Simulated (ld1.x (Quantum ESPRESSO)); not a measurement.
## Cutoff test, As (Z = 33), TM

```json
{
 "Element": "arsenic (As)",
 "Generator": "ld1.x (Quantum ESPRESSO) 7.5",
 "Type": "norm-conserving Troullier–Martins (Kleinman–Bylander form)",
 "Functional": "PBEsol",
 "Relativity": "scalar-relativistic",
 "Frozen core": "[Ar]",
 "Valence charge": "15",
 "Reference configuration": "3d10 4s2 4p2.5 (charge +0.5)",
 "Partial waves": "4s (bound): rc 1.45 bohr; 4p (bound): rc 1.60 bohr; 3d (bound): rc 1.00 bohr",
 "Local potential": "all-electron potential smoothed inside 1.25 bohr (lloc = -1)",
 "Core correction": "a·sin(br)/r model core, default radius (core density twice the valence density)"
}
```

The pseudo-atom Hamiltonian at the reference potential is diagonalised in spherical Bessel functions j_l(qr) that vanish at 20 bohr, with q² up to the cutoff. All-electron valence levels (Ry): 4s -1.3787, 4p -0.6689, 3d -3.3273.

Question: How do the lowest levels (Ry) of each channel move with the cutoff, and are there ghosts?

Answer:

```json
{"cutoff (Ry)": "8", "s #1": "-1.3195", "s #2": "-0.1783", "p #1": "-0.6630", "p #2": "-0.0822", "d #1": "-0.0773", "f #1": "0.0359", "Σ f·Δε (mRy)": "32630.2"}
{"cutoff (Ry)": "15", "s #1": "-1.3662", "s #2": "-0.1802", "p #1": "-0.6662", "p #2": "-0.0823", "d #1": "-0.1017", "f #1": "0.0359", "Σ f·Δε (mRy)": "32285.0"}
{"cutoff (Ry)": "25", "s #1": "-1.3788", "s #2": "-0.1846", "p #1": "-0.6684", "p #2": "-0.0824", "d #1": "-0.1397", "f #1": "0.0359", "Σ f·Δε (mRy)": "31875.1"}
{"cutoff (Ry)": "35", "s #1": "-1.3811", "s #2": "-1.1495", "p #1": "-0.6685", "p #2": "-0.0825", "d #1": "-0.1874", "f #1": "0.0359", "Σ f·Δε (mRy)": "31401.6"}
{"cutoff (Ry)": "50", "s #1": "-1.6410", "s #2": "-1.3783", "p #1": "-0.6688", "p #2": "-0.0825", "d #1": "-0.3127", "f #1": "0.0359", "Σ f·Δε (mRy)": "30143.7"}
{"cutoff (Ry)": "70", "s #1": "-1.6881", "s #2": "-1.3785", "p #1": "-0.6689", "p #2": "-0.0825", "d #1": "-0.6637", "f #1": "0.0359", "Σ f·Δε (mRy)": "26633.6"}
{"cutoff (Ry)": "100", "s #1": "-1.6893", "s #2": "-1.3786", "p #1": "-0.6689", "p #2": "-0.0825", "d #1": "-1.7091", "f #1": "0.0359", "Σ f·Δε (mRy)": "16178.9"}
{"cutoff (Ry)": "140", "s #1": "-1.6897", "s #2": "-1.3787", "p #1": "-0.6689", "p #2": "-0.0825", "d #1": "-2.9139", "f #1": "0.0359", "Σ f·Δε (mRy)": "4130.7"}
{"cutoff (Ry)": "180", "s #1": "-1.6897", "s #2": "-1.3787", "p #1": "-0.6689", "p #2": "-0.0825", "d #1": "-3.2613", "f #1": "0.0359", "Σ f·Δε (mRy)": "657.5"}
{"cutoff (Ry)": "260", "s #1": "-1.6897", "s #2": "-1.3787", "p #1": "-0.6689", "p #2": "-0.0825", "d #1": "-3.3265", "f #1": "0.0359", "Σ f·Δε (mRy)": "5.6"}
{"cutoff (Ry)": "400", "s #1": "-1.6897", "s #2": "-1.3787", "p #1": "-0.6689", "p #2": "-0.0825", "d #1": "-3.3270", "f #1": "0.0359", "Σ f·Δε (mRy)": "0.0"}
```

Result: ghost state, extra bound levels that the all-electron valence spectrum of the same l lacks: s at -23.0 eV (a true bound ghost makes a file unfit for plane-wave use); 10 mRy is reached at 260 Ry and 1 mRy at over 300 Ry.

3 of 7 tests not solved or not reliable.

Run time: the calculation behind this needed 2 s of wall time on one thread (processor not recorded).
